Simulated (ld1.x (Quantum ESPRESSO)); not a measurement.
## Building the PAW potential for O (Z = 8) (PBEsol, non-relativistic).

Input for ld1.x (Quantum ESPRESSO) 7.5:

```
&input
   title='O', zed=8., rel=0, dft='PBESOL', iswitch=3,
   config='[He] 2s1.5 2p4.5 3d-2',
   nld=3, rlderiv=2.70, eminld=-4.0, emaxld=5.0, deld=0.02
 /
 &inputp
   pseudotype=3, lpaw=.true., tm=.true., lloc=-1, rcloc=2.00,
   nlcc=.true.,
   which_augfun='BG', rmatch_augfun=0.95,
   file_pseudopw='O.UPF', file_wfcaegen='ae.wfc', file_wfcncgen='nc.wfc', file_beta='beta', file_chi='chi', file_wfcusgen='us.wfc'
 /
6
2S  1  0   1.50   0.00  0.85  0.90  0.0
2S  1  0   0.00  -0.85  0.85  0.90  0.0
2P  2  1   4.50   0.00  1.60  2.15  0.0
2P  2  1   0.00  -0.20  1.60  2.15  0.0
3D  3  2  -2.00   0.20  2.00  2.50  0.0
3D  3  2  -2.00   1.55  2.00  2.50  0.0
 &test
   configts(1)='2s1.5 2p4.5'
 /
```

Command:

```bash
ld1.x < O.in > O.out
```

Output (shortened: banner, matrices, multipoles, cross overlaps and the repeated all-electron block are left out):

```
Program LD1 v.7.5
     --------------------------- All-electron run ----------------------------

     O

     atomic number is  8.00
     dft =PBESOL   lsd =0 sic =0 latt =0  beta=0.20 tr2=1.0E-14
     Exchange-correlation= PBESOL
                           (   1   4  10   8   0   0   0)
     mesh =1095 r(mesh) =  99.04343 a.u. xmin = -7.00 dx = 0.01250
     1 Ry =  13.60569312 eV

     n l     nl                  e(Ry)          e(Ha)          e(eV)
     1 0     1S 1( 2.00)       -37.6814       -18.8407      -512.6810
     2 0     2S 1( 1.50)        -1.7637        -0.8818       -23.9960
     2 1     2P 1( 4.50)        -0.6758        -0.3379        -9.1952

     final scf error:  8.4E-15 reached in  33 iterations

     Etot =    -148.842179 Ry,     -74.421089 Ha,   -2025.101009 eV

     Ekin =     148.357170 Ry,      74.178585 Ha,    2018.502129 eV
     Encl =    -353.817309 Ry,    -176.908654 Ha,   -4813.929725 eV
     Eh   =      72.554105 Ry,      36.277053 Ha,     987.148892 eV
     Exc  =     -15.936145 Ry,      -7.968073 Ha,    -216.822304 eV

     normalization and overlap integrals

     s(1S/1S) =  1.000000  <r> =   0.2001  <r2> =    0.0541  r(max) =   0.1298
     s(2S/2S) =  1.000000  <r> =   1.1428  <r2> =    1.5889  r(max) =   0.8786
     s(2P/2P) =  1.000000  <r> =   1.2615  <r2> =    2.1164  r(max) =   0.8151

     ------------------------ End of All-electron run ------------------------

     --------------------- Generating PAW atomic setup --------------------

      Generating local potential from pseudized AE potential:
      Matching radius rcloc =   2.0000

      Local pseudo, rcloc= 2.005 Estimated cut-off energy=     6.17 Ry

      Computing core charge for nlcc:

       r > 0.33 : true rho core
       r < 0.33 : rho core = a sin(br)/r    a=  13.64  b=   7.69

      Integrated core pseudo-charge :   0.88
      Wfc-us  2S rcutus= 0.901  Estimated cut-off energy=    55.10 Ry
      Wfc-us  2S rcutus= 0.901  Estimated cut-off energy=    56.77 Ry
      Wfc-us  2P rcutus= 2.161  Estimated cut-off energy=    17.41 Ry
      Wfc-us  2P rcutus= 2.161  Estimated cut-off energy=    27.90 Ry
      Wfc-us  3D rcutus= 2.511  Estimated cut-off energy=    16.15 Ry
      Wfc-us  3D rcutus= 2.511  Estimated cut-off energy=    17.81 Ry

     Required augmentation: BG   radius:    0.950000
     Message from routine us2paw:
     WARNING: using Bloechl style augmentation functions is not a good idea, as analytical overlap are not implemented in pwscf: use BESSEL or GAUSS instead.
     Message from routine us2paw:
     WARNING: using Bloechl style augmentation functions is not a good idea, as analytical overlap are not implemented in pwscf: use BESSEL or GAUSS instead.
     Message from routine us2paw:
     WARNING: using Bloechl style augmentation functions is not a good idea, as analytical overlap are not implemented in pwscf: use BESSEL or GAUSS instead.
     Message from routine us2paw:
     WARNING: using Bloechl style augmentation functions is not a good idea, as analytical overlap are not implemented in pwscf: use BESSEL or GAUSS instead.
     [... 1 repeated lines left out ...]
     WARNING: using Bloechl style augmentation functions is not a good idea, as analytical overlap are not implemented in pwscf: use BESSEL or GAUSS instead.
     [... 1 repeated lines left out ...]
     WARNING: using Bloechl style augmentation functions is not a good idea, as analytical overlap are not implemented in pwscf: use BESSEL or GAUSS instead.
     [... 1 repeated lines left out ...]
     WARNING: using Bloechl style augmentation functions is not a good idea, as analytical overlap are not implemented in pwscf: use BESSEL or GAUSS instead.
     [... 1 repeated lines left out ...]
     WARNING: using Bloechl style augmentation functions is not a good idea, as analytical overlap are not implemented in pwscf: use BESSEL or GAUSS instead.
     [... 1 repeated lines left out ...]
     WARNING: using Bloechl style augmentation functions is not a good idea, as analytical overlap are not implemented in pwscf: use BESSEL or GAUSS instead.
     [... 1 repeated lines left out ...]
     WARNING: using Bloechl style augmentation functions is not a good idea, as analytical overlap are not implemented in pwscf: use BESSEL or GAUSS instead.
     [... 1 repeated lines left out ...]
     WARNING: using Bloechl style augmentation functions is not a good idea, as analytical overlap are not implemented in pwscf: use BESSEL or GAUSS instead.
     [... 1 repeated lines left out ...]
     WARNING: using Bloechl style augmentation functions is not a good idea, as analytical overlap are not implemented in pwscf: use BESSEL or GAUSS instead.
     [... 1 repeated lines left out ...]
     WARNING: using Bloechl style augmentation functions is not a good idea, as analytical overlap are not implemented in pwscf: use BESSEL or GAUSS instead.
     [... 1 repeated lines left out ...]
     WARNING: using Bloechl style augmentation functions is not a good idea, as analytical overlap are not implemented in pwscf: use BESSEL or GAUSS instead.
     [... 1 repeated lines left out ...]
     WARNING: using Bloechl style augmentation functions is not a good idea, as analytical overlap are not implemented in pwscf: use BESSEL or GAUSS instead.
     [... 1 repeated lines left out ...]
     WARNING: using Bloechl style augmentation functions is not a good idea, as analytical overlap are not implemented in pwscf: use BESSEL or GAUSS instead.
     [... 1 repeated lines left out ...]
     WARNING: using Bloechl style augmentation functions is not a good idea, as analytical overlap are not implemented in pwscf: use BESSEL or GAUSS instead.
     [... 1 repeated lines left out ...]
     WARNING: using Bloechl style augmentation functions is not a good idea, as analytical overlap are not implemented in pwscf: use BESSEL or GAUSS instead.
     [... 1 repeated lines left out ...]
     WARNING: using Bloechl style augmentation functions is not a good idea, as analytical overlap are not implemented in pwscf: use BESSEL or GAUSS instead.
     [... 1 repeated lines left out ...]
     WARNING: using Bloechl style augmentation functions is not a good idea, as analytical overlap are not implemented in pwscf: use BESSEL or GAUSS instead.
     [... 1 repeated lines left out ...]
     WARNING: using Bloechl style augmentation functions is not a good idea, as analytical overlap are not implemented in pwscf: use BESSEL or GAUSS instead.
     [... 1 repeated lines left out ...]
     WARNING: using Bloechl style augmentation functions is not a good idea, as analytical overlap are not implemented in pwscf: use BESSEL or GAUSS instead.
     [... 1 repeated lines left out ...]
     WARNING: using Bloechl style augmentation functions is not a good idea, as analytical overlap are not implemented in pwscf: use BESSEL or GAUSS instead.
     [... 1 repeated lines left out ...]
     WARNING: using Bloechl style augmentation functions is not a good idea, as analytical overlap are not implemented in pwscf: use BESSEL or GAUSS instead.
     [... 1 repeated lines left out ...]
     WARNING: using Bloechl style augmentation functions is not a good idea, as analytical overlap are not implemented in pwscf: use BESSEL or GAUSS instead.
     [... 1 repeated lines left out ...]
     WARNING: using Bloechl style augmentation functions is not a good idea, as analytical overlap are not implemented in pwscf: use BESSEL or GAUSS instead.
     Gaussians generated with zeta:    34.284107

     Estimated PAW energy =  -40.067628 Ryd

     ------------------- End of pseudopotential generation -------------------

     Computing logarithmic derivative in   2.68943
     Computing logarithmic derivative in   2.68943
     Computing the partial wave expansion
     R is outside the sphere for l=    0 j= 0.00
     R is outside the sphere for l=    0 j= 0.00
     R is outside the sphere for l=    1 j= 0.00
     R is outside the sphere for l=    1 j= 0.00
     R is outside the sphere for l=    2 j= 0.00
     R is outside the sphere for l=    2 j= 0.00

     ---------------------- Testing the pseudopotential ----------------------

     O

     atomic number is  8.00   valence charge is  6.00
     dft = SLA  PW   PSX  PSC   lsd =0 sic =0 latt =0  beta=0.20 tr2=1.0E-14
     mesh =1095 r(mesh) =  99.04343 xmin = -7.00 dx = 0.01250

     n l     nl             e AE (Ry)        e PS (Ry)    De AE-PS (Ry)
     1 0     2S   1( 1.50)       -1.76368       -1.76368        0.00000
     2 1     2P   1( 4.50)       -0.67583       -0.67583        0.00000

     eps = 5.5E-16  iter =  1

     Etot =    -148.842179 Ry,     -74.421089 Ha,   -2025.101009 eV
     Etotps =   -40.067628 Ry,     -20.033814 Ha,    -545.147850 eV

     Ekin =      32.485003 Ry,      16.242501 Ha,     441.980977 eV
     Encl =     -83.822128 Ry,     -41.911064 Ha,   -1140.458145 eV
     Ehrt =      27.205642 Ry,      13.602821 Ha,     370.151622 eV
     Ecxc =     -15.936145 Ry,      -7.968073 Ha,    -216.822304 eV
     (Ecc =      -2.102110 Ry,      -1.051055 Ha,     -28.600666 eV)

     ---------------------- End of pseudopotential test ----------------------
```

Generation and configuration tests took about 1.4 s on one core of a shared server CPU.

Transferability test of the new file with ld1.x, input:

```
&input
   title='O', zed=8., rel=0, dft='PBESOL', iswitch=2,
   config='[He] 2s1.5 2p4.5 3d-2'
 /
 &test
   file_pseudo='O.UPF', nconf=8,
   configts(1)='2s1.5 2p4.5',
   configts(2)='2s2 2p4',
   configts(3)='2s2 2p3',
   configts(4)='2s2 2p2',
   configts(5)='2s2 2p0',
   configts(6)='2s2 2p4.3',
   configts(7)='2s0 2p6',
   configts(8)='2s1 2p4'
 /
```

```bash
ld1.x < O.test.in > O.test.out
```

Pseudopotential blocks of its output, shortened (energy terms left out; the distinct warnings before each block abridged to one line each):

```
     ---------------------- Testing the pseudopotential ----------------------

     n l     nl             e AE (Ry)        e PS (Ry)    De AE-PS (Ry)
     1 0     2S   1( 1.50)       -1.76368       -1.76368        0.00000
     2 1     2P   1( 4.50)       -0.67583       -0.67583        0.00000

     eps = 5.6E-16  iter =  1

     Etot =    -148.842179 Ry,     -74.421089 Ha,   -2025.101008 eV
     Etotps =   -40.067628 Ry,     -20.033814 Ha,    -545.147850 eV

     ---------------------- End of pseudopotential test ----------------------

          ---------------------- Testing the pseudopotential ----------------------

     n l     nl             e AE (Ry)        e PS (Ry)    De AE-PS (Ry)
     1 0     2S   1( 2.00)       -1.74647       -1.81725        0.07078  !
     2 1     2P   1( 4.00)       -0.66010       -0.58552       -0.07457  !

     eps = 9.4E-16  iter = 20

     Etot =    -149.385740 Ry,     -74.692870 Ha,   -2032.496533 eV
     Etotps =   -40.642616 Ry,     -20.321308 Ha,    -552.970964 eV
     dEtot_ae =      -0.543561 Ry
     dEtot_ps =      -0.574988 Ry,   Delta E=       0.031427 Ry

     ---------------------- End of pseudopotential test ----------------------

          Warning: n=2, l=1 expected 0 nodes, found 1
     ---------------------- Testing the pseudopotential ----------------------

     n l     nl             e AE (Ry)        e PS (Ry)    De AE-PS (Ry)
     1 0     2S   1( 2.00)       -2.89819       -3.03031        0.13212  !
     2 1     2P   1( 3.00)       -1.79111       -1.49774       -0.29338  !

     eps = 5.3E-15  iter = 21

     Etot =    -148.182731 Ry,     -74.091366 Ha,   -2016.128767 eV
     Etotps =   -39.610063 Ry,     -19.805031 Ha,    -538.922357 eV
     dEtot_ae =       0.659448 Ry
     dEtot_ps =       0.457565 Ry,   Delta E=       0.201882 Ry

     ---------------------- End of pseudopotential test ----------------------

          Warning: n=1, l=0 expected 0 nodes, found 1
     ---------------------- Testing the pseudopotential ----------------------

     n l     nl             e AE (Ry)        e PS (Ry)    De AE-PS (Ry)
     1 0     2S   1( 2.00)       -4.26812       -4.49631        0.22819  !
     2 1     2P   1( 2.00)       -3.16890       -2.49920       -0.66970  !

     eps = 8.7E-15  iter = 22

     Etot =    -145.721630 Ry,     -72.860815 Ha,   -1982.643774 eV
     Etotps =   -37.618101 Ry,     -18.809050 Ha,    -511.820336 eV
     dEtot_ae =       3.120549 Ry
     dEtot_ps =       2.449527 Ry,   Delta E=       0.671022 Ry

     ---------------------- End of pseudopotential test ----------------------
```

The test run then stopped with an error in new_paw_hamiltonian: “negative rho”.
